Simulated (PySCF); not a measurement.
`C=C1[C@@H](CC)[C@@H]1[SiH2]O`, C$_{6}$H$_{12}$OSi

Geometry (Å), atoms numbered from 1 in this order:
```xyz
20

C    -0.7737    2.5326    0.0780
C    -0.4005    1.2791    0.1294
C     0.2677    0.1464   -0.5083
C     1.7743    0.1002   -0.6331
C     2.2807   -1.3385   -0.6461
C    -0.3882    0.0114    0.8663
Si   -1.9790   -0.9867    1.0547
O    -2.9302   -0.7967   -0.2502
H    -0.5360    3.1613   -0.7658
H    -1.3195    2.9956    0.8852
H    -0.2465   -0.3328   -1.3365
H     2.0765    0.6033   -1.5560
H     2.2232    0.6423    0.2028
H     3.3645   -1.3635   -0.7344
H     1.9950   -1.8473    0.2721
H     1.8534   -1.8828   -1.4856
H     0.2968   -0.0299    1.7059
H    -2.6636   -0.5305    2.2680
H    -1.7284   -2.4208    1.0214
H    -3.1717    0.0681   -0.5709
```

The calculation used PySCF, TDDFT BHandHLYP/def2-SVPD circular dichroism and optical rotation, one conformer, gas phase. Geometry: GFN2-xTB.

The molecule is flexible and this is one conformer; a measurement averages over conformers. States above about 8.4 eV (minus the energy of the highest occupied orbital) lie near or above the ionisation threshold and depend on the basis.

Stereocentres: C3 R, C6 S.

Question: What is the specific rotation at 633, 589.3, 546, 436, 405, 365, 355 nm?

Answer: [α] in deg dm⁻¹ (g/mL)⁻¹:
```csv
λ (nm),origin-invariant length gauge,modified velocity gauge,length gauge (centre of mass),isotropic polarisability (au)
633,+211.0,+193.8,+211.4,100.8
589.3,+249.6,+229.5,+250.1,101.2
546,+300.0,+276.3,+300.6,101.8
436,+537.0,+496.9,+538.2,103.9
405,+661.7,+613.7,+663.2,104.9
365,+907.9,+845.2,+909.9,106.6
355,+993.3,+925.7,+995.5,107.2
```

Question: And for the mirror image at 589.3 nm?

Answer: -249.6 deg dm⁻¹ (g/mL)⁻¹ (origin-invariant length gauge): the same size and the opposite sign.

Question: What is the molar rotation [Φ] = [α]·M/100 of the geometry above at 589.3 nm?

Answer: With M = 128.25 g/mol, +320.1 deg cm² dmol⁻¹ (origin-invariant length gauge).

The first excitation lies at 6.62 eV (187 nm) with R = +145.3 × 10⁻⁴⁰ esu² cm² (velocity form).

Timing: the PySCF run behind this (20 atoms in its input) took 95 s of wall time on one thread of Arm Neoverse V2, with a peak memory of 1.1 GiB. The host was shared with other jobs.
